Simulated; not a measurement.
Reaction (formal exchange of groups at a C–Si bond): `CC[SiH](O)F` + `[Cl][GaH][Cl]` → `C[CH2][Ga]([Cl])[Cl]` + `O[SiH2]F`

Computed with an electronic-structure code on PBE0-D4/def2-TZVP structures; ΔE is electronic, products minus reactants. CBS: MP2 limit from def2 TZ/QZ plus the TZ coupled-cluster correction, frozen cores. Functionals use def2-TZVPP. For Ga outer-core shells are correlated without core-valence functions, which leaves a few kJ/mol of doubt a bond. Scalar relativity is left out up to krypton. One conformer a species, not always the lowest.

`CC[SiH](O)F`:

```xyz
12

C     0.789    1.176    0.658
C     0.206    0.542   -0.604
Si   -0.986   -0.839   -0.256
O    -0.311   -2.078    0.571
F    -1.533   -1.365   -1.666
H     1.471    1.994    0.417
H     1.343    0.446    1.253
H     0.003    1.584    1.300
H     1.005    0.157   -1.249
H    -0.321    1.293   -1.204
H    -2.149   -0.421    0.556
H     0.482   -2.490    0.225
```

`[Cl][GaH][Cl]`:

Z-matrix (Å, degrees):
```
Ga
Cl 1 2.128
Cl 1 2.128 2 115.1
H 1 1.545 2 122.4 3 180.0
```

`C[CH2][Ga]([Cl])[Cl]`:

Z-matrix (Å, degrees):
```
C
C 1 1.522
H 1 1.092 2 111.8
H 1 1.092 2 111.8 3 -120.0
H 1 1.093 2 110.8 3 120.0
Ga 2 1.956 1 114.4 3 60.0
H 2 1.094 1 111.7 3 -60.8
H 2 1.094 1 111.8 3 -179.2
Cl 6 2.140 2 123.5 1 -180.0
Cl 6 2.142 2 122.5 1 -0.0
```

`O[SiH2]F`:

```xyz
6

O     0.851   -0.425    0.846
Si   -0.237   -0.055   -0.310
F     0.294    1.134   -1.233
H     0.984    0.185    1.573
H    -0.379   -1.260   -1.147
H    -1.513    0.421    0.272
```

| level | ΔE (kJ/mol) |
| --- | --- |
| BLYP-D4 | 4.4 |
| r2SCAN0-D4 | 11.0 |
| ωB97M-V | 11.6 |
| r2SCAN | 10.2 |

(1) What does CCSD(T)/CBS give? (Estimate.)

Largest T1 diagnostic among the species: 0.011.

Results:

(1) Computed: +1.2 kJ/mol. The listed levels differ from it by 3.2, 9.8, 10.4, 9.0 kJ/mol.

At CCSD(T), def2-SVP lies +5.9 kJ/mol from the extrapolated value and def2-TZVPP +2.8 kJ/mol. From BLYP to BHLYP (50 % exact exchange), in def2-TZVPP and without D4, ΔE moves by +5.5 kJ/mol.

CCSD(T)/CBS has its own doubt, a few kJ/mol and more with outer-core shells, so smaller differences from it don't rank the levels.

Wall-clock times of runs on species here (4 to 12 atoms): BLYP-D4/def2-TZVPP single point (4 runs), 1.2 to 2.9 s each; CCSD(T)/def2-SVP single point (4 runs), 0.85 to 10 s each; r2SCAN0-D4/def2-TZVPP single point (4 runs), 2.9 to 8.5 s each; wB97M-V/def2-TZVPP single point (4 runs), 6 to 18 s each; PBE0-D4/def2-TZVP relaxation (4 runs), 12 to 71 s each; CCSD(T)/def2-TZVPP single point (4 runs), 15 s to 5.1 min each. They ran on 2 to 4 threads of Arm Neoverse V1 (where recorded). Some hosts were shared, and the program was a development build.
